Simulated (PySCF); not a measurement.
Cartesian coordinates (Å):
```xyz
19

Cd     0.0851    -0.1066    -0.0744
N     -1.3252    -1.3413     0.6634
C     -1.2948    -1.7659     2.0524
C     -2.0187    -2.2867    -0.1933
H     -2.3300    -1.8937     2.4425
H     -0.7723    -2.7393     2.2146
H     -0.7972    -1.0106     2.6863
H     -1.5511    -3.3004    -0.2176
H     -3.0667    -2.4300     0.1547
H     -2.0665    -1.9165    -1.2329
N      1.4053     1.3067    -0.6379
C      0.9513     2.6052    -1.1056
C      2.7115     0.9508    -1.1629
H      1.6731     3.3995    -0.8089
H      0.8442     2.6722    -2.2151
H     -0.0249     2.8673    -0.6600
H      2.7451     0.8782    -2.2767
H      3.4683     1.7145    -0.8729
H      3.0507    -0.0180    -0.7552
```
Charge 0, multiplicity 1.

**Question.** Estimate the dipole moment, LUMO, HOMO–LUMO gap, charge on the central atom (Mulliken) and total energy that TPSSh-D3(BJ)/def2-TZVP // TPSS-D3(BJ)/def2-SVP (PySCF) returns for this input.

**Answer.** 
```json
{
 "dipole_moment": "0.44 D",
 "LUMO": "-1.01 eV",
 "HOMO–LUMO gap": "3.86 eV",
 "charge on the central atom (Mulliken)": "0.59 e",
 "total_energy": "-436.9399 Ha"
}
```
